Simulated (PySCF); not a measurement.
Substituent chemical shifts

Parent skeleton `[O:1]=[C:2]([OH:3])[GeH3:4]`; one hydrogen on atom 4 is replaced by X. Hydrogens on one atom are averaged.

[PySCF: geometry from PBE0-D3(BJ)/def2-SVP; shielding tensors at PBE0/pcSseg-1 (GIAO); isolated molecule; rapidly exchanging positions averaged; a single conformation; non-relativistic Hamiltonian]

References, each an isolated molecule treated in the same way: H2O for 17O (334.56 ppm); 13C (184.41 ppm) and 1H (31.27 ppm) vs TMS; 73Ge (1330.28 ppm) vs GeMe4.

Parent (X = H): O1 515.1, C2 180.5, O3 243.4, Ge4 -263.7, H(Ge4) 4.25 ppm. Effects are Δδ = δ(X) − δ(H), positive for deshielding.

Known members:
| X | O1 | C2 | O3 | Ge4 | H(Ge4) |
| --- | --- | --- | --- | --- | --- |
| N-pyrrolidinyl | -15.5 | +0.2 | -0.3 | +148.4 | +0.60 |
| CH2Cl | -18.1 | +1.9 | +3.3 | +92.3 | +0.29 |
| COO- | -30.7 | +16.6 | +5.8 | -45.9 | -0.28 |

Four more derivatives gave (Δδ, ppm):
```csv
compound,O1,C2,O3,Ge4,H(Ge4)
1,-17.9,+2.4,-4.6,+163.5,+0.73
2,-10.0,+4.2,-1.2,+89.2,+0.84
3,-13.0,+2.5,+0.7,+67.9,+0.22
4,-18.1,+4.0,+1.3,+16.7,+0.33
```

Question: Their substituents are CH2F, COCH3, N=CH2, OiPr. Which is which?

Answer: 1: X = OiPr (CC(C)[O][GeH2][C](=O)O); 2: X = N=CH2 (C=[N][GeH2][C](=O)O); 3: X = CH2F (O=[C](O)[GeH2][CH2]F); 4: X = COCH3 (C[C](=O)[GeH2][C](=O)O).

Unscaled 17O shifts of doubly bonded oxygen tend to come out too high, by tens of ppm or more. Experimental scales use liquid or dissolved standards, which lie at an offset from isolated H2O (liquid H2O: subtract about 36 ppm).

Time and hardware: 8 timed runs behind this (PBE0/pcSseg-1 NMR shielding; inputs of 8 to 20 atoms) needed 8 to 64 s of wall time each (median 26 s), on one thread of Arm Neoverse N1 or Arm Neoverse V2 (where recorded). Some hosts were shared with other jobs.
